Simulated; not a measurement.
Po69+, 15 electrons, occupied as [Ne] 3s2 3p3.

Calculated with a radial shooting solver on a logarithmic mesh with Libxc functionals: Dirac Kohn-Sham, BLYP, spin-unpolarised, spherical densities, finite nucleus; open shells fill j = l - 1/2 first; Fermi nuclear charge, rms radius 5.5628 fm.

Energy parts (hartree):
part                       energy
total                 -16415.2965
kinetic                20099.4880
electron-nucleus      -37749.7023
Hartree                 1429.1549
exchange-correlation    -194.2371

Orbitals (lengths in bohr, moments of r in powers of bohr; <r^-3> diverges for s and p1/2; r(max) is where P^2 peaks):
[
 {"orbital": "1s1/2", "occ.": "2", "eigenvalue (hartree)": "-3641.157", "r(max)": "0.009478", "<r>": "0.01554", "<r^-3>": "-", "small-component weight": "1.03e-01"},
 {"orbital": "2s1/2", "occ.": "2", "eigenvalue (hartree)": "-829.6672", "r(max)": "0.05520", "<r>": "0.06400", "<r^-3>": "-", "small-component weight": "2.44e-02"},
 {"orbital": "2p1/2", "occ.": "2", "eigenvalue (hartree)": "-808.7712", "r(max)": "0.04017", "<r>": "0.05232", "<r^-3>": "-", "small-component weight": "2.44e-02"},
 {"orbital": "2p3/2", "occ.": "4", "eigenvalue (hartree)": "-716.4650", "r(max)": "0.04798", "<r>": "0.06119", "<r^-3>": "26130", "small-component weight": "2.14e-02"},
 {"orbital": "3s1/2", "occ.": "2", "eigenvalue (hartree)": "-333.1204", "r(max)": "0.1491", "<r>": "0.1563", "<r^-3>": "-", "small-component weight": "9.56e-03"},
 {"orbital": "3p1/2", "occ.": "2", "eigenvalue (hartree)": "-325.4013", "r(max)": "0.1379", "<r>": "0.1461", "<r^-3>": "-", "small-component weight": "9.47e-03"},
 {"orbital": "3p3/2", "occ.": "1", "eigenvalue (hartree)": "-300.6578", "r(max)": "0.1516", "<r>": "0.1594", "<r^-3>": "7537", "small-component weight": "8.69e-03"},
 {"orbital": "3d3/2", "occ.": "0", "eigenvalue (hartree)": "-290.7121", "r(max)": "0.1152", "<r>": "0.1359", "<r^-3>": "1370", "small-component weight": "8.45e-03"},
 {"orbital": "3d5/2", "occ.": "0", "eigenvalue (hartree)": "-285.0560", "r(max)": "0.1189", "<r>": "0.1400", "<r^-3>": "1108", "small-component weight": "8.25e-03"},
 {"orbital": "4s1/2", "occ.": "0", "eigenvalue (hartree)": "-177.4264", "r(max)": "0.2978", "<r>": "0.2956", "<r^-3>": "-", "small-component weight": "4.87e-03"}
]

The highest occupied level is 3p3/2 at -8181.3 eV. Summed over all electrons, <r^2> = 0.1708 bohr^2, which gives a Langevin (diamagnetic) susceptibility term of -0.135 x 10^-6 cm^3/mol. The density falls to 0.001 e/bohr^3 at r = 0.48 bohr. For comparison, the ionisation energy in NIST's Atomic Spectra Database is 8240 eV (theoretical). In exact Kohn-Sham theory the highest level is minus the ionisation energy; the functional's error, spin-orbit coupling or QED terms that a run lacks, the filling of open shells and the uncertainty of a tabulated value can all part the two.

Beside tabulated values, note that spin-unpolarised runs miss the spin-polarisation part of the exchange energy of open shells.

The run behind this took 0.05 s on one thread (processor not recorded).
